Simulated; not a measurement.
Reactions of C₃H₈BCl, SMILES `BC(Cl)CC`.

Isolated molecules relaxed with PBE0-D4/def2-TZVP; ΔE leaves out vibrations. CBS: MP2 limit from def2 TZ/QZ plus the TZ coupled-cluster correction, frozen cores. This one scheme is used for every species. For As, Ga outer-core shells are correlated without core-valence functions, which leaves a few kJ/mol of doubt a bond. Scalar relativity is left out up to krypton. One conformer a species, not always the lowest. Close contacts that the SMILES don't draw, and that count in the energies: Cl···B 2.13 Å in `BC(Cl)CC`; Cl···B 2.13 Å in `BC(C)Cl`.

Task: Order these by ΔE at CCSD(T)/CBS, lowest first. (Best estimate.)
A. `BC(Cl)CC` + `OC[AsH2]` → `B[AsH]CO` + `CCCCl`
B. `BC(Cl)CC` + `C=CCN[SiH3]` → `BN([SiH3])CC=C` + `CCCCl`
C. `BC(Cl)CC` + `OC(S)S` → `CSC(O)S` + `BC(C)Cl`
D. `BC(Cl)CC` + `CCCC(C)O` → `CCCC(O)CCC` + `BCCl`
E. `BC(Cl)CC` + `C[NH][ZnH]` → `B[N](C)[ZnH]` + `CCCCl`
F. `BC(Cl)CC` + `O[SiH](O)F` → `BO[SiH](O)F` + `CCCCl`
G. `BC(Cl)CC` + `[BH2][Ga]([OH])[F]` → `[BH2][Ga]([BH2])[F]` + `CCC(O)Cl`
H. `BC(Cl)CC` + HCl → `CCC(Cl)Cl` + BH₃

Result: E (-1.56 eV), B (-1.39 eV), F (-1.21 eV), A (-0.15 eV), C (+0.06 eV), D (+0.26 eV), H (+0.86 eV), G (+1.71 eV).

Largest T1 diagnostic: 0.016, for `B[N](C)[ZnH]`.

Wall times of runs on species here: PBE0-D4/def2-TZVP vibrational analysis (17 runs), 1.5 s to 4.3 min each. They ran on 2 to 4 threads of various AMD EPYC, Arm Neoverse and Intel Xeon processors (where recorded). Some shared hosts; development build.
